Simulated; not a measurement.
Conformers of `[OH][GeH2][CH2][SiH](O)Cl`, each relaxed with PBE0-D4/def2-TZVP. CBS adds the triple-zeta coupled-cluster correction to the MP2 limit.

Outer-core shells of Ge are correlated without core-valence functions. Scalar relativity is left out up to krypton. Spin–orbit coupling is left out.

Not all of them had a frequency check.

Conformer A:

Cartesian coordinates in Å:
```
O -0.980 -0.427 -1.908
Ge -0.496 1.152 -1.240
C -0.078 0.945 0.671
Si 0.174 -0.817 1.145
O 1.084 -1.510 -0.041
Cl 1.198 -0.977 2.929
H -0.278 -1.074 -1.781
H -1.721 2.049 -1.463
H 0.744 1.685 -1.983
H 0.828 1.515 0.897
H -0.893 1.360 1.271
H -1.091 -1.555 1.351
H 1.509 -2.347 0.153
```

Conformer B:

```xyz
13

O     0.296   -1.971   -0.019
Ge   -0.233   -0.849    1.292
C    -0.833    0.691    0.275
Si    0.404    1.282   -0.991
O     1.096    0.030   -1.764
Cl   -0.572    2.470   -2.357
H     0.712   -2.779    0.288
H    -1.350   -1.541    2.094
H     0.977   -0.556    2.200
H    -1.077    1.508    0.961
H    -1.757    0.405   -0.235
H     1.428    2.151   -0.368
H     0.910   -0.842   -1.376
```

Problem. Which is lowest in electronic energy at CCSD(T)/CBS (frozen core, def2 sets), and by how much? (Estimate.)

Solution. The calculation gave: B; A lies 7.4 kJ/mol higher.

Problem. Give the energies relative to B (kJ/mol) with PBE0-D4/def2-TZVPP, B3LYP-D4/def2-TZVPP, PBE0/def2-TZVPP, HF/def2-TZVPP, CCSD/def2-TZVPP, MP2/def2-QZVPP, HF/CBS(def2). (Estimate.)

Solution. The program gave:
```
              level    A
 PBE0-D4/def2-TZVPP  7.0
B3LYP-D4/def2-TZVPP  7.0
    PBE0/def2-TZVPP  7.0
      HF/def2-TZVPP  3.3
    CCSD/def2-TZVPP  5.5
     MP2/def2-QZVPP  7.3
       HF/CBS(def2)  3.7
```

B3LYP here is the variant with VWN-RPA as its local correlation; programs differ in this.

Wall times of runs on species here (13 atoms): B3LYP-D4/def2-TZVPP single point (2 runs), 4.7 to 5 s each; PBE0-D4/def2-TZVPP single point (2 runs), 4.5 to 6 s each; MP2/def2-QZVPP single point (2 runs), 6.5 to 8.5 s each; CCSD(T)/def2-TZVPP single point (2 runs), 13 to 15 s each; PBE0-D4/def2-TZVP relaxation (2 runs), 61 to 74 s each. They ran on one NVIDIA H100 GPU, with 2 threads of AMD EPYC 7R13. The hosts and some GPUs were shared, so the times are rough. The program was a development build.
